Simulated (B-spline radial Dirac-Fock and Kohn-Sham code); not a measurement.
**X-ray form factors of astatine in several charge states**

These are calculated numbers from a radial finite-basis atomic code; the model is Dirac-Fock densities.

Configurations: At³⁵⁺ [Kr] 4d10 4f4; At³⁶⁺ [Kr] 4d10 4f3; At³⁷⁺ [Kr] 4d10 4f2; At³⁸⁺ [Kr] 4d10 4f1; At³⁹⁺ [Kr] 4d10; At⁴³⁺ [Kr] 4d6. The first column is f₀ of At³⁵⁺, the others are differences from it.

```tsv
s (Å⁻¹)	At³⁵⁺	Δ At³⁶⁺	Δ At³⁷⁺	Δ At³⁸⁺	Δ At³⁹⁺	Δ At⁴³⁺
0	50.000	-1.000	-2.000	-3.000	-4.000	-8.000
0.1	49.717	-0.986	-1.973	-2.961	-3.949	-7.899
0.2	48.882	-0.947	-1.895	-2.846	-3.798	-7.602
0.3	47.537	-0.884	-1.772	-2.664	-3.560	-7.129
0.4	45.751	-0.802	-1.611	-2.427	-3.249	-6.511
0.5	43.607	-0.707	-1.424	-2.151	-2.886	-5.785
0.7	38.635	-0.502	-1.017	-1.547	-2.090	-4.182
0.9	33.396	-0.309	-0.635	-0.975	-1.331	-2.637
1.1	28.525	-0.158	-0.330	-0.517	-0.718	-1.377
1.4	22.677	-0.022	-0.053	-0.094	-0.144	-0.206
```
